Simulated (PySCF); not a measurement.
C$_{2}$H$_{4}$BNO$_{2}$, singlet, at a GFN2-xTB geometry; PBE0/6-31G, IEF-PCM(acetonitrile) (PySCF).

PySCF was given this input:
```python
from pyscf import gto, scf, dft, solvent

mol = gto.M(
    atom='''
B     0.351074    0.236705   -0.827994
C     1.841297    0.017045   -1.331892
H     2.103335   -1.038174   -1.310209
H     2.547536    0.520897   -0.676163
H     2.008736    0.380645   -2.343259
N     0.023107   -0.203657    0.484589
C    -0.676341   -0.387505    1.426677
O    -1.255138   -0.618570    2.400342
O    -0.637764    0.805760   -1.534497
H    -0.423249    1.103941   -2.417986
''',
    basis='6-31g',
    charge=0,
    spin=0,
    verbose=4,
)

mf = dft.RKS(mol)
mf.xc = 'pbe0'
mf = mf.PCM()
mf.with_solvent.method = 'IEF-PCM'
mf.with_solvent.eps = 35.688
mf.with_solvent.vdw_scale = 1.0
mf.kernel()
```

It wrote (shortened):

```
PySCF version 2.14.0

[INPUT] verbose = 4
[INPUT] num. atoms = 10
[INPUT] num. electrons = 44
[INPUT] charge = 0
[INPUT] spin (= nelec alpha-beta = 2S) = 0
[INPUT] symmetry False subgroup None
[INPUT] Mole.unit = angstrom
[INPUT] Symbol           X                Y                Z      unit          X                Y                Z       unit  Magmom
[...]
nuclear repulsion = 197.035071214814
number of shells = 38
number of NR pGTOs = 148
number of NR cGTOs = 62
basis = 6-31g
ecp = {}

******** <class 'pyscf.solvent._attach_solvent.PCMRKS'> ********
method = PCMRKS
initial guess = minao
damping factor = 0
level_shift factor = 0
DIIS = <class 'pyscf.scf.diis.CDIIS'>
diis_start_cycle = 1
diis_space = 8
diis_damp = 0
SCF conv_tol = 1e-09
SCF conv_tol_grad = None
SCF max_cycles = 50
direct_scf = True
direct_scf_tol = 1e-13
XC library pyscf.dft.libxc version 7.1.2
    S. Lehtola, C. Steigemann, M. J. T. Oliveira, and M. A. L. Marques,  SoftwareX 7, 1–5 (2018)
XC functionals = pbe0
    C. Adamo and V. Barone,  J. Chem. Phys. 110, 6158 (1999)
    M. Ernzerhof and G. E. Scuseria,  J. Chem. Phys. 110, 5029 (1999)
radial grids:
    Treutler-Ahlrichs [JCP 102, 346 (1995); DOI:10.1063/1.469408] (M4) radial grids

becke partition: Becke, JCP 88, 2547 (1988); DOI:10.1063/1.454033
pruning grids: <function nwchem_prune>
grids dens level: 3
symmetrized grids: False
atomic radii adjust function: <function treutler_atomic_radii_adjust>
small_rho_cutoff = 0
******** <class 'pyscf.solvent.pcm.PCM'> (In testing) ********

WARN: PCM is an experimental feature. It is still in testing.
Features and APIs may be changed in the future.

lebedev_order = 29 (302 grids per sphere)
eps = 35.688
frozen = False
Set gradient conv threshold to 3.16228e-05
Initial guess from minao.
tot grids = 123584
PCM E_diel = -0.0014601646696916
Solvent Energy = -0.0014601646696916
init E= -309.313336016169
[...]
PCM E_diel = -0.0388464937491262
Solvent Energy = -0.0388464937491262
cycle= 1 E= -308.170160536173  delta_E= 1.14  |g|= 0.907  |ddm|= 3.34
[...]
PCM E_diel = -0.0175862154306974
Solvent Energy = -0.0175862154306974
cycle= 2 E= -307.946906803329  delta_E= 0.223  |g|= 1.42  |ddm|= 1.71
[...]
PCM E_diel = -0.0260881710538834
Solvent Energy = -0.0260881710538834
cycle= 3 E= -308.325842384335  delta_E= -0.379  |g|= 0.213  |ddm|= 1.09
[...]
PCM E_diel = -0.0228838858753826
Solvent Energy = -0.0228838858753826
cycle= 4 E= -308.335083685899  delta_E= -0.00924  |g|= 0.0547  |ddm|= 0.196
[...]
PCM E_diel = -0.023220030377886
Solvent Energy = -0.023220030377886
cycle= 5 E= -308.335653457968  delta_E= -0.00057  |g|= 0.0173  |ddm|= 0.0499
[...]
PCM E_diel = -0.0232262634139635
Solvent Energy = -0.0232262634139635
cycle= 6 E= -308.335725906354  delta_E= -7.24e-05  |g|= 0.00197  |ddm|= 0.0148
[...]
PCM E_diel = -0.0232384147953143
Solvent Energy = -0.0232384147953143
cycle= 7 E= -308.335726888033  delta_E= -9.82e-07  |g|= 0.0005  |ddm|= 0.00237
[...]
PCM E_diel = -0.023240884200747
Solvent Energy = -0.023240884200747
cycle= 8 E= -308.335726930539  delta_E= -4.25e-08  |g|= 0.000304  |ddm|= 0.000661
[...]
PCM E_diel = -0.0232418012725824
Solvent Energy = -0.0232418012725824
cycle= 9 E= -308.335726948884  delta_E= -1.83e-08  |g|= 4.08e-05  |ddm|= 0.000227
[...]
PCM E_diel = -0.0232418424435144
Solvent Energy = -0.0232418424435144
cycle= 10 E= -308.335726949285  delta_E= -4.01e-10  |g|= 1.01e-05  |ddm|= 5.77e-05
[...]
PCM E_diel = -0.0232417954919095
Solvent Energy = -0.0232417954919095
Extra cycle  E= -308.335726949286  delta_E= -9.09e-13  |g|= 1.17e-05  |ddm|= 2.01e-05
converged SCF energy = -308.335726949286
```
